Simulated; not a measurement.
Fr LXXXIII, 5 electrons, occupied as [He] 2s2 2p1. Method: Dirac Kohn-Sham, PBE, spin-unpolarised, spherical densities, finite nucleus; open shells fill j = l - 1/2 first; Fermi nuclear charge, rms radius 5.6951 fm; computed with a radial shooting solver on a logarithmic mesh with Libxc functionals.

Radial electron density D(r) = 4 pi r^2 rho(r):

| r (bohr) | D(r) (e/bohr) |
|---|---|
| 0.0007122 | 10.18 |
| 0.0007966 | 11.95 |
| 0.0008839 | 13.84 |
| 0.0009808 | 16.00 |
| 0.001088 | 18.46 |
| 0.001217 | 21.48 |
| 0.001351 | 24.66 |
| 0.001499 | 28.23 |
| 0.001663 | 32.23 |
| 0.00186 | 37.03 |
| 0.002064 | 41.97 |
| 0.00229 | 47.37 |
| 0.002541 | 53.23 |
| 0.002842 | 60.03 |
| 0.003154 | 66.73 |
| 0.0035 | 73.72 |
| 0.003883 | 80.90 |
| 0.004343 | 88.66 |
| 0.004819 | 95.70 |
| 0.005348 | 102.3 |
| 0.005934 | 108.3 |
| 0.006584 | 113.3 |
| 0.007364 | 117.3 |
| 0.008171 | 119.3 |
| 0.009067 | 119.6 |
| 0.01006 | 117.8 |
| 0.01125 | 113.6 |
| 0.01249 | 107.6 |
| 0.01385 | 99.95 |
| 0.01537 | 91.02 |
| 0.0172 | 80.70 |
| 0.01908 | 71.27 |
| 0.02117 | 62.79 |
| 0.02349 | 55.95 |
| 0.02628 | 50.99 |
| 0.02916 | 48.79 |
| 0.03235 | 48.66 |
| 0.0359 | 49.95 |
| 0.04015 | 51.82 |
| 0.04455 | 52.87 |
| 0.04943 | 52.27 |
| 0.05485 | 49.42 |
| 0.06086 | 44.24 |
| 0.06808 | 36.60 |
| 0.07554 | 28.53 |
| 0.08382 | 20.57 |
| 0.093 | 13.61 |
| 0.104 | 7.854 |
| 0.1154 | 4.231 |
| 0.1281 | 2.032 |
| 0.1421 | 0.8595 |
| 0.159 | 0.2909 |
| 0.1764 | 0.09050 |
| 0.1957 | 0.02370 |
| 0.2172 | 0.005129 |
| 0.2429 | 0.0007787 |
| 0.2695 | 0.0001060 |

D(r) has 2 maxima, at r = 0.00871, 0.0456 bohr, and minima at 0.0308 bohr, inside which lie 2.34 electrons.

Timing: the calculation behind this took 0.04 s of wall time on one thread (processor not recorded).
